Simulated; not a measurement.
Values are calculated unless marked as measured or tabulated.
Ir III, 75 electrons, occupied as [Xe] 4f14 5d6.75 6p0.25 (fractional occupations, a model configuration).

Code: a radial shooting solver on a logarithmic mesh with Libxc functionals. Model: scalar-relativistic Kohn-Sham, r2SCAN, spin-polarised, spherical densities, finite nucleus; open shells are filled with parallel spins first (spin-orbit coupling, left out, can overturn this in heavy ions); meta-GGA in the generalised Kohn-Sham scheme; Fermi nuclear charge, rms radius 5.4032 fm.

Energy parts (eV):
part                       energy
total                  -485044.82
kinetic                 539056.13
electron-nucleus      -1202042.47
Hartree                 187361.47
exchange-correlation     -9419.94

Orbitals (lengths in bohr, moments of r in powers of bohr; <r^-3> diverges for s and p1/2; r(90%) holds 90 % of the orbital's charge):
orbital  occ.  eigenvalue (eV)  <r^-3>      <r>      <r^2>  r(90%)
1s down     1        -76217.52       -  0.01744  0.0004197  0.0318
1s up       1        -76217.51       -  0.01744  0.0004197  0.0318
2s up       1        -13376.31       -  0.07360   0.006417   0.114
2s down     1        -13375.99       -  0.07360   0.006417   0.114
2p up       3        -11622.00   23050  0.06624   0.005365   0.108
2p down     3        -11621.75   23050  0.06624   0.005365   0.108
3s up       1        -3153.616       -   0.1903    0.04141   0.279
3s down     1        -3153.579       -   0.1903    0.04141   0.279
3p up       3        -2638.302    5234   0.1912    0.04239   0.286
3p down     3        -2638.239    5234   0.1912    0.04239   0.286
3d up       5        -2069.650   657.1   0.1733    0.03518   0.269
3d down     5        -2069.461   657.0   0.1733    0.03518   0.269
4s up       1        -693.8553       -   0.4233     0.2021   0.607
4s down     1        -693.5966       -   0.4234     0.2022   0.607
4p up       3        -524.0864    1237   0.4502     0.2304   0.653
4p down     3        -523.8624    1236   0.4503     0.2304   0.653
4d up       5        -314.4312   135.0   0.4783     0.2647   0.714
4d down     5        -314.1619   135.0   0.4783     0.2645   0.714
5s up       1        -119.7520       -   0.9841      1.087    1.41
5s down     1        -117.8266       -   0.9780      1.073    1.40
4f up       7         -81.9075   24.91   0.5361     0.3526   0.870
4f down     7         -81.4755   25.01   0.5339     0.3489   0.865
5p up       3         -76.1504   193.9    1.137      1.461    1.65
5p down     3         -73.6674   198.9    1.128      1.438    1.64
5d up       5         -26.6954   11.87    1.592      2.955    2.43
5d down  1.75         -23.7271   11.96    1.608      3.036    2.48
6s up       0         -22.4888       -    2.504      7.039    3.61
6s down     0         -20.2772       -    2.595      7.560    3.75
6p up    0.25         -14.4165   21.78    3.190      11.44    4.63
6p down     0         -13.0713   18.16    3.315      12.34    4.81

The highest occupied level is 6p up at -14.417 eV. The configuration is held as typed, so some empty levels lie below it. Spin moment in Bohr magnetons: 3.5. The spin density at the nucleus is -20.25 e/bohr^3 (1s -0.08, 2s -2.93, 3s 0.82, 4s 4.69, 5s -22.76). Summed over all electrons, <r^2> = 43.88 bohr^2, which gives a Langevin (diamagnetic) susceptibility term of -34.8 x 10^-6 cm^3/mol.

Run time: the run behind this needed 0.36 s (wall time) on one thread (processor not recorded).
